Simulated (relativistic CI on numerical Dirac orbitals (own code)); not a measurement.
Electric-dipole lines of Bk XCII

Method of calculation: Dirac-Coulomb-Breit CI, orbitals from a KLI potential per configuration, QED by a radiative potential, unscaled Slater integrals (own radial code, finite nucleus).

Configurations in the expansion (outside the closed core 1s2): 2s²2p², 2s2p³, 2p⁴, 2s²2p3s, 2s²2p3p, 2p³3s, 2s²2p3d, 2p³3p, 2p³3d, 2s2p²3s, 2s2p²3p, 2s2p²3d, 2s²2p4s, 2s²2p4p, 2s²2p4d, 2s²2p4f, 2s²3s², 2s²3s3p, 2s²3s3d, 2s²2p5s, 2s²3p², 2s²2p5p, 2s²2p5d, 2s²2p5f, 2s²2p5g, 2s²3p3d, 2s2p²4s, 2s2p3s², 2s2p²4p, 2s²3d², 2s2p²4d, 2s2p²4f, 2s2p3s3p, 2s2p3s3d, 2s2p3p², 2s2p3p3d. Levels of other configurations are missing.

```tsv
λ vac (nm)	Lower	Upper	A (s⁻¹)	log gf	S velocity/length
0.05574	2s²2p² ¹D2 [3]	2s²2p3d ³F°3 [74]	4.90e+15	0.20	1.00
0.05581	2s2p³ ³D°3 [9]	2s2p²3d ³F4 [223]	4.88e+15	0.31	1.00
0.05595	2s²2p² ³P0 [1]	2s²2p3d ³D°1 [32]	6.65e+15	-0.03	1.00
0.05598	2s2p³ ³P°2 [4]	2s2p²3d ³D2 [99]	5.50e+15	0.11	0.99
0.05601	2s2p³ ³P°2 [4]	2s2p²3d ³D3 [97]	5.25e+15	0.24	1.00
0.05601	2s2p³ ¹P°1 [5]	2s2p²3d ³F2 [110]	6.27e+15	0.17	1.00
0.07143	2s²2p² ³P2 [6]	2s²2p3d ³D°3 [100]	4.65e+15	0.40	1.00
0.07151	2s²2p² ³P2 [6]	2s2p²3p ³D°3 [96]	3.05e+15	0.21	1.00
0.07161	2s2p³ ¹P°1 [17]	2s2p²3d ³P2 [302]	7.02e+15	0.43	1.00
0.07170	2s2p³ ⁵S°2 [8]	2s2p²3d ³F3 [119]	6.16e+15	0.52	1.00
0.07172	2s²2p² ¹D2 [3]	2s²2p3d ³F°3 [34]	4.71e+15	0.41	1.00
0.07172	2s2p³ ³D°3 [9]	2s2p²3d ³F4 [127]	6.02e+15	0.62	1.00
0.07181	2s2p³ ³P°2 [4]	2s2p²3d ³D3 [39]	4.72e+15	0.41	1.00
0.07183	2s2p³ ¹D°2 [12]	2s2p²3d ¹F3 [138]	5.22e+15	0.45	1.00
0.07184	2s2p³ ³S°1 [11]	2s2p²3d ³P2 [136]	5.10e+15	0.29	1.00
0.07194	2p⁴ ¹D2 [19]	2p³3d ¹F°3 [378]	4.98e+15	0.43	1.00
0.07200	2p⁴ ³P2 [14]	2p³3d ³D°3 [159]	7.38e+15	0.60	1.00
0.07227	2s2p³ ¹P°1 [5]	2s2p²3d ³D2 [40]	4.23e+15	0.22	1.00
0.21240	2s²2p² ¹D2 [3]	2s2p³ ¹D°2 [12]	3.07e+14	0.02	1.02
0.21374	2s²2p3d ³F°3 [34]	2s2p²3d ³F4 [135]	7.64e+14	0.67	1.02
```

Terms are leading LS components. Brackets give the number of a level in order of energy, since labels repeat. The list gives strong lines, with weight on those to low levels, among the lowest 382 of 791 levels, so that lines to higher ones, which can be the strongest, are missing. Levels whose partners in the same complex of configurations lie outside the list can be far off, and so can their lines. Rates are taken at the computed energies, electric ones in the length gauge. A velocity-to-length ratio far from 1 marks an uncertain rate.

At this charge energies of transitions that change n are usually good to better than 1 %, and those within a shell (Δn = 0) to a few per cent.

LS names give the leading component of a level, which can be under half, so a name can repeat, a term be missing and a line seem to break the LS rules.

The calculation behind this took 2.8 s (wall time) on one thread (processor not recorded).
